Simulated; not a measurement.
Pa3+, configuration [Rn] 5f2.

Calculated with a radial shooting solver on a logarithmic mesh with Libxc functionals: non-relativistic Kohn-Sham, PBEsol, spin-polarised, spherical densities, point nucleus; open shells are filled with parallel spins first (spin-orbit coupling, left out, can overturn this in heavy ions); relativity is left out, which matters for an element this heavy.

Energy parts (Ry):
total: -50009.5277
kinetic: 49998.4748
electron-nucleus: -118507.9634
Hartree: 19343.3351
exchange-correlation: -843.3743

Orbitals (lengths in bohr, moments of r in powers of bohr; r(max) is where P^2 peaks):
orbital  occ.  eigenvalue (Ry)       <r^4>   <1/r>   r(max)      <r^2>
1s down     1        -7216.723   3.428e-07   90.43  0.01104  0.0003691
1s up       1        -7216.723   3.428e-07   90.43  0.01104  0.0003691
2s up       1        -1249.656  0.00005376   21.43  0.05973   0.005673
2s down     1        -1249.655  0.00005376   21.43  0.05973   0.005673
2p up       3        -1208.639  0.00003334   21.48  0.04623   0.004166
2p down     3        -1208.638  0.00003334   21.48  0.04623   0.004166
3s up       1        -314.6106    0.001737   8.426   0.1616    0.03426
3s down     1        -314.5929    0.001737   8.426   0.1616    0.03426
3p up       3        -294.5894    0.001509   8.391   0.1514    0.03127
3p down     3        -294.5732    0.001509   8.391   0.1514    0.03127
3d up       5        -257.1567   0.0009661   8.341   0.1181    0.02369
3d down     5        -257.1448   0.0009660   8.341   0.1181    0.02368
4s up       1        -79.78810     0.03405   3.803   0.3531     0.1549
4s down     1        -79.78044     0.03404   3.803   0.3531     0.1549
4p up       3        -70.59876     0.03515   3.727   0.3499     0.1557
4p down     3        -70.59066     0.03514   3.727   0.3499     0.1557
4d up       5        -53.47557     0.03693   3.574   0.3376     0.1553
4d down     5        -53.46601     0.03691   3.574   0.3376     0.1552
4f up       7        -29.80260     0.03900   3.331   0.2874     0.1482
4f down     7        -29.78801     0.03894   3.331   0.2874     0.1481
5s up       1        -18.56599      0.6169   1.753   0.7305     0.6639
5s down     1        -18.49775      0.6141   1.755   0.7300     0.6624
5p up       3        -15.05499      0.7554   1.662   0.7543     0.7279
5p down     3        -14.98153      0.7517   1.665   0.7536     0.7261
5d up       5         -8.95341       1.280   1.459   0.8153     0.9224
5d down     5         -8.86918       1.275   1.462   0.8142     0.9200
6s up       1         -4.16927       14.52  0.7595    1.565      3.206
6s down     1         -4.09978       14.87  0.7542    1.571      3.242
6p up       3         -3.16822       22.65  0.6792    1.711      3.965
6p down     3         -3.11121       23.36  0.6730    1.719      4.023
5f up       2         -2.24668       8.503  0.9830    1.035      2.117
5f down     0         -2.15939       9.019  0.9776    1.034      2.164

The highest occupied level is 5f up at -30.568 eV. The electron density at the nucleus is 5.434e+05 e/bohr^3. For comparison, the ionisation energy in NIST's Atomic Spectra Database is 30.9 eV (semi-empirical). In exact Kohn-Sham theory the highest level is minus the ionisation energy, but local and semilocal functionals leave it too shallow, through self-interaction and a potential that decays too fast; potentials with the right tail come closer.

Run time: the run behind this took 0.29 s of wall time on one thread (processor not recorded).
